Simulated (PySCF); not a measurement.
## NMR parameters of Zr(eta5-pyrrolyl)Cl3

Zr(eta5-pyrrolyl)Cl3, C4H4Cl3NZr, point group C1.

Cartesian coordinates in Å; atom numbers follow the order of the lines, from 1:
```xyz
13

Zr   -0.1117   -0.3114   -1.2816
N    -0.7465   -1.0664    0.8782
C    -1.2111    0.2141    0.8393
C    -0.1483    1.1413    0.8622
C     1.0321    0.3709    0.9389
C     0.6120   -0.9752    0.9545
H    -2.2802    0.4210    0.7721
H    -0.2245    2.2260    0.8056
H     2.0583    0.7345    0.9529
H     1.2332   -1.8718    0.9935
Cl    2.0882   -0.3202   -2.1061
Cl   -1.1375    1.5395   -2.2984
Cl   -1.1334   -2.1546   -2.2890
```

GIAO calculations in PySCF 2.14 on the PBE0-D3(BJ)/def2-SVP structure: isolated species, scalar relativity only through the core potential, equivalent atoms averaged; basis pcSseg-1 (def2-TZVP on Zr).

(1) Give the isotropic shieldings (ppm) with KT2, PBE0.

(2) And the chemical shifts, against references computed in the same way?

(3) Which part of the shielding of Cl11/Cl12/Cl13 depends on the functional?

Results:

(1) 
```
             atoms                              environment    KT2   PBE0
    Cl11/Cl12/Cl13                    chlorine bonded to Zr    399    435
                N2               nitrogen bonded to 2 C, Zr  -29.1  -49.6
             C3/C6             carbon bonded to C, N, Zr, H   54.9   45.7
             C4/C5              carbon bonded to 2 C, Zr, H   61.1   52.2
            H7/H10  hydrogen on a carbon bonded to C, N, Zr  23.78  23.69
             H8/H9   hydrogen on a carbon bonded to 2 C, Zr  24.12  24.02
HOMO–LUMO gap (eV)                                        –   3.86   5.83
```

(2) 
| atoms | nucleus, reference | KT2 | PBE0 |
| --- | --- | --- | --- |
| Cl11/Cl12/Cl13 | ³⁵Cl, HCl | 543 | 508 |
| N2 | ¹⁵N, NH3 | 293.4 | 315.3 |
| C3/C6 | ¹³C, TMS | 128.3 | 138.7 |
| C4/C5 | ¹³C, TMS | 122.2 | 132.2 |
| H7/H10 | ¹H, TMS | 7.40 | 7.58 |
| H8/H9 | ¹H, TMS | 7.06 | 7.25 |

(3) Diamagnetic: KT2 1151, PBE0 1149 ppm; paramagnetic: KT2 -752, PBE0 -714 ppm. The diamagnetic part, set mainly by inner electrons, hardly moves; the paramagnetic part goes with low-lying magnetically allowed excitations and carries the spread.

Zr is described by an effective core potential, so it has no shielding of its own here; spin–orbit effects on the atoms bonded to it, which can be large, are absent, and the values of these neighbours are rough. The averaged Cl atoms aren't alike in the static structure (σ from 356 to 422 ppm); the average presumes fast exchange among these sites. Experimental scales use liquid or dissolved standards, which lie at an offset from isolated NH3 (liquid NH3: subtract about 20 ppm). Unscaled 15N shifts of sp2 nitrogen come out 20 to 40 ppm too high even then.

Wall-clock times with 13 atoms in the input: PBE0/pcSseg-1 Zr:def2-TZVP NMR shielding, 2.4 min; KT2/pcSseg-1 Zr:def2-TZVP NMR shielding, 2.9 min. They ran on one thread of Intel Xeon at 2.5 GHz. Each time covers all that its run computed. The hosts were shared with other jobs.
